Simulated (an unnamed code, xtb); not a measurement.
One start relaxed at several levels (xtb for GFN2-xTB, else the unnamed code in def2-TZVP; the unnamed code runs restricted): tetrasilane (intended: SMILES [SiH3][SiH2][SiH2][SiH3]), torsions set: Si1-Si2-Si3-Si4 = 120 deg, Si2-Si3-Si4-H12 = 60 deg.

```xyz
14

Si     1.5591     1.9688    -1.2674
Si    -0.4594     1.1530    -0.4899
Si    -0.4894    -1.1672    -0.3018
Si    -0.8869    -1.9498     1.8384
H      1.6275     3.4248    -1.4178
H      2.6535     1.5945    -0.3656
H      1.8889     1.4032    -2.5787
H     -1.5662     1.6427    -1.3296
H     -0.7596     1.7365     0.8296
H      0.8114    -1.6818    -0.7682
H     -1.4390    -1.7812    -1.2452
H     -2.1842    -1.4921     2.3448
H     -0.8794    -3.4085     1.9787
H      0.1236    -1.4429     2.7732
```
Charge 0, spin multiplicity 1.

Bonds are judged by distance (1.2 times the sum of covalent radii, 1.32 for bridging hydrogen, 1.5 where pieces are held stiffly; atoms across a flat four-ring of two O, N, S or halogen bridges, and doubly bridged s-block atoms, are not joined).

```tsv
level	first stationary point	lowering from it (kcal/mol)	final structure	point group	Si–Si bonds (Å)	Si–H bonds (Å)	lowest mode (cm⁻¹)	rough cost (core-s, shared machine)
GFN2-xTB	very flat minimum (lowest mode 15 cm⁻¹; its symmetry is not resolved)	0.0	same bonds	C2	2.314 to 2.324	1.466 to 1.474	15	-
PBE	minimum	0.0	same bonds	C2h	2.350 to 2.351	1.497 to 1.500	30	500
PBE0	minimum	0.0	same bonds	C2h	2.341 to 2.342	1.488 to 1.491	31	900
```
